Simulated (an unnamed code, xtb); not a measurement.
# C6H4F2: which of two isomers lies lower

We compare a, `Fc1ccc(F)cc1`, a singlet, with b, `Fc1cccc(F)c1`, a singlet. Both are isolated molecules in the gas phase, relaxed with r2SCAN-D4/def2-SVP.

Problem. Estimate which is lower in electronic energy at CCSD(T)/def2-SVP + ΔMP2/def2-TZVPP, and by roughly how much.

Solution. Too close to call at this level: CCSD(T)/def2-SVP + ΔMP2/def2-TZVPP gives E(b) − E(a) = −0.64 kcal/mol.

The same difference at several levels:

```
                             level            geometry  E(b) − E(a) (kcal/mol)  departure from the last row (kcal/mol)  job, with rough time for the two
                          GFN2-xTB            GFN2-xTB                     −0.09                                   +0.55                      optimisation
                         HF/STO-3G            GFN2-xTB                     −0.76                                   −0.12                 single point, 2 s
      r2SCAN-D4/def2-SVP//GFN2-xTB            GFN2-xTB                     −0.88                                   −0.24               single point, 9.6 s
                r2SCAN-D4/def2-SVP  r2SCAN-D4/def2-SVP                     −0.89                                   −0.26                optimisation, 67 s
                       HF/def2-SVP  r2SCAN-D4/def2-SVP                     −1.01                                   −0.37           part of the CCSD(T) run
                      MP2/def2-SVP  r2SCAN-D4/def2-SVP                     −0.69                                   −0.05           part of the CCSD(T) run
                  CCSD(T)/def2-SVP  r2SCAN-D4/def2-SVP                     −0.67                                   −0.03                      single point
CCSD(T)/def2-SVP + ΔMP2/def2-TZVPP  r2SCAN-D4/def2-SVP                     −0.64                                                     single point, 2.8 min
```

As drawn, both hold the same kinds of bond in the same numbers.

The largest departure from CCSD(T)/def2-SVP + ΔMP2/def2-TZVPP is that of GFN2-xTB, 0.55 kcal/mol. The last row adds to CCSD(T) the change of the MP2 difference between the two basis sets, here +0.03 kcal/mol.

With thermal terms from frequencies at re-optimised GFN2-xTB minima (ideal gas, soft modes damped towards free rotors, one conformer each, 298.15 K, 1 atm): the zero-point term adds +0.02 kcal/mol; ΔH is −0.62 and ΔG −1.03 kcal/mol.

Tabulated enthalpies of formation at 298 K are −306.7 kJ/mol for a (CRC Handbook of Chemistry and Physics) and −309.2 kJ/mol for b (CRC Handbook of Chemistry and Physics), a difference of −0.60 kcal/mol. Calculated less tabulated ΔH, with the same thermal term: GFN2-xTB +0.53, HF/STO-3G −0.15, r2SCAN-D4/def2-SVP//GFN2-xTB −0.27, r2SCAN-D4/def2-SVP −0.28, HF/def2-SVP −0.39, MP2/def2-SVP −0.08, CCSD(T)/def2-SVP −0.06, CCSD(T)/def2-SVP + ΔMP2/def2-TZVPP −0.03 kcal/mol. Handbook values carry no stated uncertainty.

The correlated steps freeze 8 core orbitals. Programs: unnamed code, xtb 6.7.1; the last row on 2 threads of Intel(R) Xeon(R) Processor @ 2.50GHz (Skylake/Cascade Lake) on a shared host.
